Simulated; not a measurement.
Program: an electronic-structure code.

input.yaml

```yaml
crystal:
  periodic: [false, false, false]
  atoms:
    - { symbol: Si, position_ang: [-0.262859, 1.538315, -0.054104] }
    - { symbol: C, position_ang: [0.455322, 0.20323, 0.81047] }
    - { symbol: B, position_ang: [0.092436, -0.906413, -0.072386] }
    - { symbol: S, position_ang: [-0.352864, -2.100825, -1.113865] }
    - { symbol: H, position_ang: [-0.949549, 1.035289, -1.325352] }
    - { symbol: H, position_ang: [1.017523, 0.230394, 1.755247] }
magnetization:
  spin_polarized: true
  initial_magnetization: 1
basis:
  gaussian: { orbitals: def2-SVP }
hamiltonian:
  xc: lda
neb:
  order_check: false
  images: 7
  f_tol: 0.05
  max_iterations: 8
  final_atoms:
    - { symbol: Si, position_ang: [0.05008822, 1.26758655, 0.40044922] }
    - { symbol: C, position_ang: [-0.01026601, -0.34977015, -0.10431943] }
    - { symbol: B, position_ang: [-0.06516096, -1.70720964, -0.53635939] }
    - { symbol: S, position_ang: [-0.13036503, -3.27518595, -1.03580679] }
    - { symbol: H, position_ang: [-0.58658917, 2.37387908, -0.38518671] }
    - { symbol: H, position_ang: [0.74230196, 1.6906901, 1.6612331] }
  initial_path:
    images:
      - { positions_ang: [[-0.262859, 1.538315, -0.054104], [0.455322, 0.20323, 0.81047], [0.092436, -0.906413, -0.072386], [-0.352864, -2.100825, -1.113865], [-0.949549, 1.035289, -1.325352], [1.017523, 0.230394, 1.755247]] }
      - { positions_ang: [[-0.18510204, 1.5139878, -0.02243358], [0.36835789, 0.09328689, 0.78534619], [0.07309493, -1.03352687, -0.09489121], [-0.30448734, -2.24400067, -1.12876558], [-0.94649417, 1.23407387, -1.23069275], [0.99463973, 0.43616898, 1.69144693]] }
      - { positions_ang: [[-0.10734508, 1.48966059, 0.00923684], [0.28139378, -0.01665621, 0.76022239], [0.05375387, -1.16064073, -0.11739642], [-0.25611069, -2.38717634, -1.14366617], [-0.94343934, 1.43285873, -1.13603349], [0.97175645, 0.64194396, 1.62764686]] }
      - { positions_ang: [[-0.02958811, 1.46533339, 0.04090726], [0.19442968, -0.12659932, 0.73509858], [0.0344128, -1.2877546, -0.13990163], [-0.20773403, -2.53035201, -1.15856675], [-0.94038451, 1.6316436, -1.04137424], [0.94887318, 0.84771894, 1.56384679]] }
      - { positions_ang: [[0.04816885, 1.44100618, 0.07257767], [0.10746557, -0.23654242, 0.70997478], [0.01507173, -1.41486847, -0.16240684], [-0.15935738, -2.67352768, -1.17346734], [-0.93732968, 1.83042847, -0.94671499], [0.92598991, 1.05349392, 1.50004672]] }
      - { positions_ang: [[0.04864869, 1.39765127, 0.15454556], [0.07803267, -0.26484935, 0.50640122], [-0.00498644, -1.48795376, -0.25589498], [-0.15210929, -2.82394225, -1.1390522], [-0.84964456, 1.96629112, -0.80633292], [0.88006792, 1.21279296, 1.54034331]] }
      - { positions_ang: [[0.04912854, 1.35429637, 0.23651345], [0.04859978, -0.29315629, 0.30282767], [-0.02504461, -1.56103905, -0.34938311], [-0.1448612, -2.97435681, -1.10463707], [-0.76195943, 2.10215378, -0.66595085], [0.83414593, 1.37209201, 1.58063991]] }
      - { positions_ang: [[0.04960838, 1.31094146, 0.31848133], [0.01916689, -0.32146322, 0.09925412], [-0.04510279, -1.63412434, -0.44287125], [-0.13761312, -3.12477138, -1.07022193], [-0.6742743, 2.23801643, -0.52556878], [0.78822394, 1.53139105, 1.62093651]] }
      - { positions_ang: [[0.05008822, 1.26758655, 0.40044922], [-0.01026601, -0.34977015, -0.10431943], [-0.06516096, -1.70720964, -0.53635939], [-0.13036503, -3.27518595, -1.03580679], [-0.58658917, 2.37387908, -0.38518671], [0.74230196, 1.6906901, 1.6612331]] }
  n_images: 5
```

Launched with:

```bash
$ dft run input.yaml --threads 2 --pin off --max-ram 3072MiB --backend cpu --events-out ev --progress --plain --runs-dir out
```

Problem. What does the program answer?

Solution. The input was rejected before any iteration.

```
Error: YAML parse error: error: line 40 column 3: unknown field `n_images`, expected one of images, spring, climbing, order_check, relax_end_points, f_tol, exx_force_gate, max_iterations, max_displacement, density_extrapolation, optimiser, initial_path, freeze_fraction, magnetization_jump, magnetization_bend, levels_near_fermi, parallel_images, constraints, final_atoms
  --> <input>:40:3
   |
38 |       - { positions_ang: [[0.04960838, 1.31094146, 0.31848133], [0.…
39 |       - { positions_ang: [[0.05008822, 1.26758655, 0.40044922], [-0…
40 |   n_images: 5
   |   ^ unknown field `n_images`, expected one of images, spring, climbing, order_check, relax_end_points, f_tol, exx_force_gate, max_iterations, max_displacement, density_extrapolation, optimiser, initial_path, freeze_fraction, magnetization_jump, magnetization_bend, levels_near_fermi, parallel_images, constraints, final_atoms
```

The LDA/def2-SVP path search behind this (6 atoms in its input) lasted 0.02 s of wall time on 2 threads of Intel Xeon Platinum 8488C (Sapphire Rapids). The host was shared, so the time is rough. The program was a development build.
